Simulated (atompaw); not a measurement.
**antimony (Sb) PAW (atompaw): all-electron and pseudo phase curves**

```
Element                 : antimony (Sb)
Generator               : atompaw 4.2.0.5
Type                    : PAW
Functional              : PBE
Relativity              : scalar-relativistic
Frozen core             : [Kr] 4d10
Valence charge          : 5
Reference configuration : 5s2 5p3
Partial waves           : 5s (bound): rc 1.95 bohr; 5s channel at 3.4 Ry: rc 1.95 bohr; 5p (bound): rc 1.95 bohr; 5p channel at 4.35 Ry: rc 1.95 bohr; 5d channel at -0.2 Ry: rc 1.85 bohr; 5d channel at 1.15 Ry: rc 1.95 bohr
Local potential         : bessel scheme, radius 1.40 bohr
Core correction         : smooth core density matched at 1.55 bohr
Augmentation charge     : besselshape compensation charge, radius 1.55 bohr; PAW radius 1.95 bohr; waves and projectors: custom polynom gramschmidtortho
```

The phase is arctan(r·u′/u) with u = r·R(r), unwrapped; energies in Ry, scanned from -3 to 5 Ry. A pole is an energy at which the radial function vanishes at the test radius. The pseudo phase is shifted by a multiple of π to meet the all-electron one at the reference energy, and phase errors are pseudo minus all-electron; the curves can meet again beyond the range given. Levels narrower than the energy grid can be missing from the lists of poles.

```csv
channel,radius (bohr),reference energy (Ry),"poles, all-electron","poles, pseudo",unbroken range about the reference energy with phases within 0.05 rad,phase error 1 Ry above the reference energy (rad)
s,1.96,-0.94,3.44,3.44,the whole range,-0.000
p,1.96,-0.35,none,-1.56,above -1.4,+0.006
d,1.96,-0.20,-2.12,-2.01,-2.0 to 3.5,+0.000
```

Note: ghost states, extra bound levels that the all-electron valence spectrum of the same l lacks: s at -175.1 eV, d at -31.3 eV, p at -21.7 eV. A true bound ghost makes a file unfit for plane-wave use.

Phases in the s channel:

```json
{"E (Ry)": "-3.00", "all-electron": "1.094", "pseudo": "1.093"}
{"E (Ry)": "-2.52", "all-electron": "0.995", "pseudo": "0.994"}
{"E (Ry)": "-2.04", "all-electron": "0.833", "pseudo": "0.832"}
{"E (Ry)": "-1.56", "all-electron": "0.542", "pseudo": "0.542"}
{"E (Ry)": "-1.08", "all-electron": "0.032", "pseudo": "0.032"}
{"E (Ry)": "-0.60", "all-electron": "-0.568", "pseudo": "-0.568"}
{"E (Ry)": "-0.12", "all-electron": "-0.966", "pseudo": "-0.966"}
{"E (Ry)": "0.36", "all-electron": "-1.185", "pseudo": "-1.185"}
{"E (Ry)": "0.84", "all-electron": "-1.312", "pseudo": "-1.312"}
{"E (Ry)": "1.32", "all-electron": "-1.395", "pseudo": "-1.395"}
{"E (Ry)": "1.80", "all-electron": "-1.453", "pseudo": "-1.453"}
{"E (Ry)": "2.28", "all-electron": "-1.497", "pseudo": "-1.497"}
{"E (Ry)": "2.76", "all-electron": "-1.531", "pseudo": "-1.531"}
{"E (Ry)": "3.24", "all-electron": "-1.560", "pseudo": "-1.560"}
{"E (Ry)": "3.72", "all-electron": "-1.585", "pseudo": "-1.585"}
{"E (Ry)": "4.20", "all-electron": "-1.608", "pseudo": "-1.608"}
{"E (Ry)": "4.68", "all-electron": "-1.629", "pseudo": "-1.629"}
```

The atompaw run behind this took 6.5 s (wall time) on one thread (processor not recorded).
